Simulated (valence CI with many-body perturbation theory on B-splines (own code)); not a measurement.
# Missing levels of Lv⁸⁴⁺

Level of theory: valence CI with perturbative core correlation (CI+MBPT): four valence electrons over a frozen Dirac-Fock core [Ar] 3d10, radial functions for each j: 11 s, 11 p, 10 d, 8 f, 5 g, 2 h, with the one-electron correlation potential Σ1, the two-electron term Σ2, the three-electron term Σ3, Breit, model QED; selected CI, second order for the rest, scaled by the run's own slope (own B-spline code, finite nucleus).

No measured spectrum was set against this ion. As an estimate, large intervals hold to a few tenths of a per cent, small ones and those within an open d or f shell to about a per cent. Among the levels kept, up to 450 cm⁻¹ of a level comes from second order outside the variational space, and about a tenth of that is noise between levels of different J, which matters for small intervals. The list stops below the first excitations out of the core. The start configuration was taken from a lighter ion of the sequence.

| Level | E (× 10³ cm⁻¹) |
| --- | --- |
| (4s^2 4p1/2^2) J=0 | 0.00 |
| (4s^2 4p1/2 4p3/2) J=1 | ? |
| (4s^2 4p1/2 4p3/2) J=2 | 9543.1 |
| (4s 4p1/2^2 4p3/2) J=2 | 11258 |
| (4s 4p1/2^2 4p3/2) J=1 | 11460 |
| (4s^2 4p1/2 4d3/2) J=2 | 11994 |
| (4s^2 4p1/2 4d3/2) J=1 | ? |
| (4s^2 4p1/2 4d5/2) J=2 | 13783 |
| (4s 4p1/2^2 4d3/2) J=1 | ? |
| (4s^2 4p1/2 4d5/2) J=3 | 13805 |
| (4s 4p1/2^2 4d3/2) J=2 | 13849 |
| (4s 4p1/2^2 4d5/2) J=3 | 15535 |
| (4s 4p1/2^2 4d5/2) J=2 | ? |
| (4s^2 4p1/2 4f5/2) J=3 | 16388 |
| (4s^2 4p1/2 4f5/2) J=2 | 16498 |
| (4s^2 4p1/2 4f7/2) J=3 | 16985 |
| (4s^2 4p1/2 4f7/2) J=4 | 16994 |
| (4s 4p1/2^2 4f5/2) J=2 | ? |
| (4s 4p1/2^2 4f5/2) J=3 | 18213 |
| (4s 4p1/2^2 4f7/2) J=4 | ? |

Levels are named by their leading jj configuration (3d3/2^4 stands for four electrons in 3d with j = 3/2), which in mixed levels can hold well under half, so a name can repeat and another be missing.

**Question.** The levels stand in rising order. What does the calculation give for the missing energies?

**Answer.** (4s^2 4p1/2 4p3/2) J=1 9487.6; (4s^2 4p1/2 4d3/2) J=1 12290; (4s 4p1/2^2 4d3/2) J=1 13784; (4s 4p1/2^2 4d5/2) J=2 15656; (4s 4p1/2^2 4f5/2) J=2 18184; (4s 4p1/2^2 4f7/2) J=4 18751.

Timing: the run behind this took 2.3 min (wall time) on one thread of AMD EPYC 7R43 (Zen 3). The host was shared with other jobs.
